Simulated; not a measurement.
Input:

Input:
```yaml
crystal:
  periodic: [false, false, false]
  atoms:
    - {symbol: Te, position_ang: [0.02567394, -0.01476549, 0.31479981]}
    - {symbol: F, position_ang: [0.61677838, 1.22310707, -0.91040454]}
    - {symbol: F, position_ang: [-0.76511670, -1.13779537, -0.90843879]}
basis:
  gaussian:
    orbitals: def2-SVP
total_charge: 1
magnetization: {spin_polarized: true, initial_magnetization: 1}
correlation: {method: ccsd_t, electrons: outside_noble_gas}
```

Task: What final total energy does it print?

Result: -465.83205 Eh (CCSD(T)/def2-SVP). The basis has 54 functions.
